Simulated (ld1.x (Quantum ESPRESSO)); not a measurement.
Be: PAW pseudisation with LDA (PZ), fully relativistic reference atom.

The input file (ld1.x (Quantum ESPRESSO) 7.5):

```
&input
   title='Be', zed=4., rel=2, dft='PZ', iswitch=3,
   config='[He] 2s1 2p0 3d-2', rel_dist='average',
   nld=5, rlderiv=2.85, eminld=-11.0, emaxld=5.0, deld=0.04
 /
 &inputp
   pseudotype=3, lpaw=.true., tm=.true., lloc=-1, rcloc=2.35,
   nlcc=.false.,
   which_augfun='GAUSS', rmatch_augfun=0.70,
   file_pseudopw='Be.UPF', file_wfcaegen='ae.wfc', file_wfcncgen='nc.wfc', file_beta='beta', file_chi='chi', file_wfcusgen='us.wfc'
 /
6
1S  1  0   2.00   0.00  0.65  0.75  0.0
2S  2  0   1.00   0.00  0.65  0.75  0.0
2P  2  1   0.00   0.00  2.25  2.60  0.0
2P  2  1   0.00   0.70  2.25  2.60  0.0
3D  3  2  -2.00   0.10  1.90  2.40  0.0
3D  3  2  -2.00   0.65  1.90  2.40  0.0
 &test
   configts(1)='1s2 2s1 2p0'
 /
```

Command:

```bash
ld1.x < Be.in > Be.out
```

The program printed (shortened: banner, matrices, multipoles, cross overlaps and the repeated all-electron block are left out):

```
Program LD1 v.7.5
     --------------------------- All-electron run ----------------------------

     Be
     dirac relativistic calculation

     atomic number is  4.00
     dft =PZ   lsd =0 sic =0 latt =0  beta=0.20 tr2=1.0E-14
     Exchange-correlation= PZ
                           (   1   1   0   0   0   0   0)
     mesh =1041 r(mesh) = 100.85720 a.u. xmin = -7.00 dx = 0.01250
     1 Ry =  13.60569312 eV, c = 137.03599908

     n l j   nl                  e(Ry)          e(Ha)          e(eV)
     Spin orbit split results
     1 0 0.5 1S 1( 2.00)        -8.5561        -4.2781      -116.4119
     2 0 0.5 2S 1( 1.00)        -1.0031        -0.5015       -13.6474
     2 1 0.5 2P 1( 0.00)        -0.7221        -0.3611        -9.8248
     2 1 1.5 2P 1( 0.00)        -0.7220        -0.3610        -9.8232
     Averaged results
     1 0     1S 1( 2.00)        -8.5561        -4.2781      -116.4119
     2 0     2S 1( 1.00)        -1.0031        -0.5015       -13.6474
     2 1     2P 1( 0.00)        -0.7220        -0.3610        -9.8237

     final scf error:  9.9E-15 reached in  13 iterations

     Etot =     -28.198367 Ry,     -14.099184 Ha,    -383.658330 eV

     Ekin =      27.974674 Ry,      13.987337 Ha,     380.614832 eV
     Encl =     -63.119647 Ry,     -31.559823 Ha,    -858.786545 eV
     Eh   =      11.533927 Ry,       5.766963 Ha,     156.927068 eV
     Exc  =      -4.587321 Ry,      -2.293661 Ha,     -62.413686 eV

     normalization and overlap integrals

     s(1S/1S) =  1.000000  <r> =   0.4237  <r2> =    0.2447  r(max) =   0.2695
     s(2S/2S) =  1.000000  <r> =   2.2985  <r2> =    6.2247  r(max) =   1.8940
     s(2P/2P) =  1.000000  <r> =   2.3847  <r2> =    6.9489  r(max) =   1.8705
     s(2P/2P) =  1.000000  <r> =   2.3851  <r2> =    6.9510  r(max) =   1.8705

     ------------------------ End of All-electron run ------------------------

     --------------------- Generating PAW atomic setup --------------------

      Generating local potential from pseudized AE potential:
      Matching radius rcloc =   2.3500

      Local pseudo, rcloc= 2.372 Estimated cut-off energy=     4.02 Ry

      Computing core charge for PAW:
      Integrated core pseudo-charge :   0.00

     Fully relativistic calculation: |psi|^2

     Wfc 1S LC norm =  0.99982388 SC norm =  0.00017612 missing  0.00000000
     Speed at rcutus      1.205 a.u.,  v/c =  0.008797,  (v/c)^2 = -0.00007738

     Wfc 2S LC norm =  0.99997997 SC norm =  0.00001846 missing  0.00000157
     Speed at rcutus      0.354 a.u.,  v/c =  0.002584,  (v/c)^2 =  0.00000668

     Wfc 2P LC norm =  0.99998440 SC norm =  0.00001539 missing  0.00000021
     Speed at rcutus      0.387 a.u.,  v/c =  0.002824,  (v/c)^2 =  0.00000797

     Wfc 2P LC norm =  0.99998440 SC norm =  0.00001299 missing  0.00000261
     Speed at rcutus      0.387 a.u.,  v/c =  0.002824,  (v/c)^2 =  0.00000798
      Wfc-us  1S rcutus= 0.751  Estimated cut-off energy=    89.22 Ry
      Wfc-us  2S rcutus= 0.751  Estimated cut-off energy=   188.82 Ry
      Wfc-us  2P rcutus= 2.621  Estimated cut-off energy=    11.32 Ry
      Wfc-us  2P rcutus= 2.621  Estimated cut-off energy=    11.32 Ry
      Wfc-us  2P rcutus= 2.621  Estimated cut-off energy=    22.40 Ry
      Wfc-us  2P rcutus= 2.621  Estimated cut-off energy=    22.39 Ry
      Wfc-us  3D rcutus= 2.372  Estimated cut-off energy=    18.78 Ry
      Wfc-us  3D rcutus= 2.372  Estimated cut-off energy=    18.78 Ry
      Wfc-us  3D rcutus= 2.372  Estimated cut-off energy=    19.47 Ry
      Wfc-us  3D rcutus= 2.372  Estimated cut-off energy=    19.47 Ry

     Required augmentation: GAUSS   radius:    0.700000
     Message from routine us2paw:
     GAUSS augmentation functions are ususally harder than BESSEL; use BESSEL instead unless you have discontinuity in local potential

     Estimated PAW energy =  -28.198369 Ryd

     ------------------- End of pseudopotential generation -------------------

     Computing logarithmic derivative in   2.84333

       Warning: n=1, l=0 expected 0 nodes, found 1
       Setting wfc to zero for this iteration
       (This warning will only be printed once per wavefunction)

     Computing logarithmic derivative in   2.84333
     Computing the partial wave expansion
     R is outside the sphere for l=    0 j= 0.50
     R is outside the sphere for l=    0 j= 0.50
     R is outside the sphere for l=    1 j= 0.50
     R is outside the sphere for l=    1 j= 0.50
     R is outside the sphere for l=    1 j= 1.50
     R is outside the sphere for l=    1 j= 1.50
     R is outside the sphere for l=    2 j= 1.50
     R is outside the sphere for l=    2 j= 1.50
     R is outside the sphere for l=    2 j= 2.50
     R is outside the sphere for l=    2 j= 2.50

     ---------------------- Testing the pseudopotential ----------------------

     Be
     dirac relativistic calculation

     atomic number is  4.00   valence charge is  4.00
     dft = SLA  PZ   NOGX NOGC   lsd =0 sic =0 latt =0  beta=0.20 tr2=1.0E-14
     mesh =1041 r(mesh) = 100.85720 xmin = -7.00 dx = 0.01250

     n l  j  nl             e AE (Ry)       e PS (Ry)    De AE-PS (Ry)
     1 0 0.5 1S   1( 2.00)       -8.55612       -8.55612        0.00000
     2 0 0.5 2S   1( 1.00)       -1.00306       -1.00307        0.00000
     2 1 0.5 2P   1( 0.00)       -0.72211       -0.72211        0.00000
     2 1 1.5 2P   1( 0.00)       -0.72199       -0.72199        0.00000

     eps = 7.2E-17  iter =  3

     Etot =     -28.198367 Ry,     -14.099184 Ha,    -383.658330 eV
     Etotps =   -28.198370 Ry,     -14.099185 Ha,    -383.658375 eV

     Ekin =      27.974694 Ry,      13.987347 Ha,     380.615106 eV
     Encl =     -63.119671 Ry,     -31.559835 Ha,    -858.786870 eV
     Ehrt =      11.533927 Ry,       5.766964 Ha,     156.927076 eV
     Ecxc =      -4.587321 Ry,      -2.293661 Ha,     -62.413687 eV

     ---------------------- End of pseudopotential test ----------------------
```

Generation and configuration tests took about 1.1 s on one core of a shared server CPU.

Transferability test of the new file with ld1.x, input:

```
&input
   title='Be', zed=4., rel=2, dft='PZ', iswitch=2,
   config='[He] 2s1 2p0 3d-2', rel_dist='average'
 /
 &test
   file_pseudo='Be.UPF', nconf=8,
   configts(1)='1s2 2s1 2p0',
   configts(2)='1s2 2s2 2p0',
   configts(3)='1s2 2s0 2p0',
   configts(4)='1s2 2s1.5 2p0',
   configts(5)='1s2 2s0 2p2',
   configts(6)='1s1 2s2 2p0',
   configts(7)='1s2 2s0 2p1',
   configts(8)='1s2 2s1 2p1'
 /
```

```bash
ld1.x < Be.test.in > Be.test.out
```

Pseudopotential blocks of its output, shortened (energy terms left out; the distinct warnings before each block abridged to one line each):

```
     Warning: n=1, l=0 expected 0 nodes, found 1
     ---------------------- Testing the pseudopotential ----------------------

     n l  j  nl             e AE (Ry)       e PS (Ry)    De AE-PS (Ry)
     1 0 0.5 1S   1( 2.00)       -8.55612       -8.55612        0.00000
     2 0 0.5 2S   1( 1.00)       -1.00306       -1.00307        0.00000
     2 1 0.5 2P   1( 0.00)       -0.72211       -0.72211        0.00000
     2 1 1.5 2P   1( 0.00)       -0.72199       -0.72199        0.00000

     eps = 7.2E-17  iter =  3

     Etot =     -28.198367 Ry,     -14.099184 Ha,    -383.658330 eV
     Etotps =   -28.198370 Ry,     -14.099185 Ha,    -383.658375 eV

     ---------------------- End of pseudopotential test ----------------------

          ---------------------- Testing the pseudopotential ----------------------

     n l  j  nl             e AE (Ry)       e PS (Ry)    De AE-PS (Ry)
     1 0 0.5 1S   1( 2.00)       -7.71241       -7.71107       -0.00134
     2 0 0.5 2S   1( 2.00)       -0.41206       -0.41195       -0.00011
     2 1 0.5 2P   1( 0.00)       -0.15474       -0.15441       -0.00034
     2 1 1.5 2P   1( 0.00)       -0.15468       -0.15435       -0.00033

     eps = 5.5E-17  iter =  9

     Etot =     -28.898056 Ry,     -14.449028 Ha,    -393.178089 eV
     Etotps =   -28.897993 Ry,     -14.448997 Ha,    -393.177229 eV
     dEtot_ae =      -0.699689 Ry
     dEtot_ps =      -0.699623 Ry,   Delta E=      -0.000067 Ry

     ---------------------- End of pseudopotential test ----------------------

          ---------------------- Testing the pseudopotential ----------------------

     n l  j  nl             e AE (Ry)       e PS (Ry)    De AE-PS (Ry)
     1 0 0.5 1S   1( 2.00)       -9.61318       -9.61405        0.00087
     2 0 0.5 2S   1( 0.00)       -1.49557       -1.49531       -0.00026
     2 1 0.5 2P   1( 0.00)       -1.24198       -1.24154       -0.00044
     2 1 1.5 2P   1( 0.00)       -1.24177       -1.24133       -0.00044

     eps = 3.5E-15  iter =  5

     Etot =     -26.891665 Ry,     -13.445833 Ha,    -365.879744 eV
     Etotps =   -26.891653 Ry,     -13.445827 Ha,    -365.879581 eV
     dEtot_ae =       1.306702 Ry
     dEtot_ps =       1.306717 Ry,   Delta E=      -0.000015 Ry

     ---------------------- End of pseudopotential test ----------------------

          ---------------------- Testing the pseudopotential ----------------------

     n l  j  nl             e AE (Ry)       e PS (Ry)    De AE-PS (Ry)
     1 0 0.5 1S   1( 2.00)       -8.10432       -8.10357       -0.00075
     2 0 0.5 2S   1( 1.50)       -0.69572       -0.69565       -0.00007
     2 1 0.5 2P   1( 0.00)       -0.42186       -0.42164       -0.00021
     2 1 1.5 2P   1( 0.00)       -0.42177       -0.42155       -0.00021

     eps = 2.1E-15  iter =  7

     Etot =     -28.622319 Ry,     -14.311160 Ha,    -389.426491 eV
     Etotps =   -28.622304 Ry,     -14.311152 Ha,    -389.426287 eV
     dEtot_ae =      -0.423952 Ry
     dEtot_ps =      -0.423934 Ry,   Delta E=      -0.000018 Ry

     ---------------------- End of pseudopotential test ----------------------

          ---------------------- Testing the pseudopotential ----------------------

     n l  j  nl             e AE (Ry)       e PS (Ry)    De AE-PS (Ry)
     1 0 0.5 1S   1( 2.00)       -7.88878       -7.89363        0.00485
     2 0 0.5 2S   1( 0.00)       -0.48168       -0.48179        0.00010
     2 1 0.5 2P   1( 0.67)       -0.21970       -0.21980        0.00009
     2 1 1.5 2P   1( 1.33)       -0.21963       -0.21972        0.00009

     eps = 7.8E-15  iter = 12

     Etot =     -28.378323 Ry,     -14.189161 Ha,    -386.106752 eV
     Etotps =   -28.378463 Ry,     -14.189232 Ha,    -386.108661 eV
     dEtot_ae =      -0.179956 Ry
     dEtot_ps =      -0.180093 Ry,   Delta E=       0.000137 Ry

     ---------------------- End of pseudopotential test ----------------------
```

The test run then stopped with an error in new_paw_hamiltonian: “negative rho”.
